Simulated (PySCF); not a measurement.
**A survey of $^{19}$F NMR shifts**

How the numbers were obtained: GFN2-xTB geometry, σ from GIAO-PBE0/pcSseg-1, in PySCF (no solvent, single conformer, averaged over atoms made equivalent by symmetry, fast rotation or ring inversion, non-relativistic Hamiltonian).

Shieldings were converted by a linear fit to measured shifts: $^{19}$F: δ = 146.13 − 0.903σ +14.6 on sp3 carbon (rms 6.0 ppm, 223 shifts, 7.0 ppm with the 5 outliers that the fit left out vs CFCl3, solution or neat liquid). Occasional misses reach two or three times the rms, and more in compound classes unlike the fitted ones.

Task: Give the $^{19}$F shifts of `C#C[SiH2]CN[SiH2]C(F)(F)F`, `FC(F)(F)P1(=S)CCOCC1`, `C#CC[SiH2]N[SiH2]C(F)(F)F`, `Cc1pccnc1C(F)(F)F`, `CS(=O)(=O)C(F)(F)F`.

Result: 
| compound | environment | δ (ppm) |
| --- | --- | --- |
| C#C[SiH2]CN[SiH2]C(F)(F)F | fluorine of a CF3 group (×3) | -61.3 |
| FC(F)(F)P1(=S)CCOCC1 | fluorine of a CF3 group (×3) | -77.0 |
| C#CC[SiH2]N[SiH2]C(F)(F)F | fluorine of a CF3 group (×3) | -60.1 |
| Cc1pccnc1C(F)(F)F | fluorine of a CF3 group (×3) | -68.3 |
| CS(=O)(=O)C(F)(F)F | fluorine of an SCF3 group (×3) | -78.4 |

Task: Order these by $^{19}$F shift, lowest first.
A. FC(F)(F)p1p([SiH3])p1[SiH3]
B. O=CC(F)F
C. Cc1ccpc(C(F)(F)F)n1
D. C=Cc1ccc(F)c(=O)cc1

Result: B (-125.1 ppm, fluorine of a CF2 group), D (-82.2 ppm, fluorine on an unsaturated ring), C (-67.3 ppm, fluorine of a CF3 group), A (-42.3 ppm, fluorine of a CF3 group).

Timing: 9 timed runs behind this (PBE0/pcSseg-1 NMR shielding; inputs of 7 to 19 atoms) needed 5.3 to 86 s of wall time each (median 45 s), on one thread of various Arm Neoverse processors (where recorded). Some hosts were shared with other jobs, which can slow a run.
